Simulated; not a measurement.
The numbers below are computed, except where a source is named.
Neutral lawrencium inside a hard spherical wall (all orbitals vanish at R), configuration held at [Rn] 5f14 7s2 7p1 and not refilled when levels cross. Level of theory: scalar-relativistic Kohn-Sham, PBEsol, spin-unpolarised, spherical densities, finite nucleus; Fermi nuclear charge, rms radius 5.95 fm (estimated from 0.836 A^(1/3) + 0.57 fm) (a radial shooting solver on a logarithmic mesh with Libxc functionals). Eigenvalues in eV, with the zero of energy where the potential of the charges vanishes at infinity; a dash marks a level that is unbound or too diffuse for the functional's potential to be trusted. A positive occupied level is held by the wall or, in an anion where self-interaction has pushed it up, behind a barrier. The pressure on the wall is -dE/dV.

R (bohr)  E (hartree)  kinetic (hartree)    e(6p)    e(5f)   e(7s)  e(6d, empty)   e(7p)  e(6f, empty)  pressure (GPa)
free      -37483.4417          46587.241  -32.467  -14.397  -6.578        -3.015  -1.905             -               0
20        -37483.4417          46587.241  -32.466  -14.396  -6.577        -3.014  -1.904         1.124        < 0.0001
10        -37483.4357          46587.275  -32.145  -14.073  -6.328        -2.734  -1.574         3.930           0.100
8         -37483.4149          46587.383  -31.552  -13.471  -5.884        -2.218  -0.806         6.190           0.778
6         -37483.2936          46587.957  -29.678  -11.544  -4.209        -0.465   2.264        11.671            8.85
3.5       -37481.3038          46595.807  -19.861   -0.715  13.918        12.285  32.080        41.211             540
3         -37479.0840          46604.450  -13.067    6.842  31.119        22.321  57.144        60.352            1740
2.5       -37473.3776          46626.116    1.548   21.841  70.219        43.763  109.47        96.672            6870
2         -37455.9010          46688.860   39.818   54.996  170.59        97.940  233.49        176.30           35800

Timing: 9 timed runs behind this needed 0.21 to 0.26 s of wall time each (median 0.25 s), on one thread (processor not recorded).
